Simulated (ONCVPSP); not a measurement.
**Pt: ONCV pseudisation with PBE, fully relativistic reference atom.**

platinum, optimised norm-conserving Vanderbilt (ONCV), made with ONCVPSP 4.0.1 (PBE, fully relativistic). Core [Kr] 4d10 4f14, reference 5s2 5p6 5d9 6s1. Waves: 5s+6s: rc 1.25 bohr, ncon 4, nbas 8, qcut 12.6 1/bohr, 3 projectors, debl 2.3 Ha; 5p: rc 1.45 bohr, ncon 4, nbas 8, qcut 9.1 1/bohr, 2 projectors, debl 1.6 Ha; 5d: rc 2.40 bohr, ncon 4, nbas 9, qcut 6.6 1/bohr, 2 projectors, debl 1 Ha. Local part: polynomial inside 1.10 bohr (lpopt 5, dvloc0 0 Ha). Core correction: polynomial model core, fcfact 0.75.

Open shells are filled in proportion to 2j + 1.

All-electron outer shells of the reference configuration (PBE, scalar-relativistic, ld1.x):

```
shell  level (eV)  outermost node (bohr)  outermost maximum (bohr)
   5s     -101.82                   0.49                      0.87
   4f      -70.08                      –                      0.38
   5p      -56.02                   0.53                      0.98
   5d       -6.14                   0.57                      1.26
   6s       -5.66                   1.14                      2.38
```

Problem. Does the generator finish with these settings?

Solution. No. ONCVPSP 4.0.1 stopped with "ERROR pspot: first pseudo wave function has node, program will stop": the optimised pseudo-wave of the first projector has a node, so the radial equation cannot be inverted for a potential. It happened in the s channel.

The ONCVPSP run behind this lasted 0.29 s of wall time on one thread (processor not recorded).
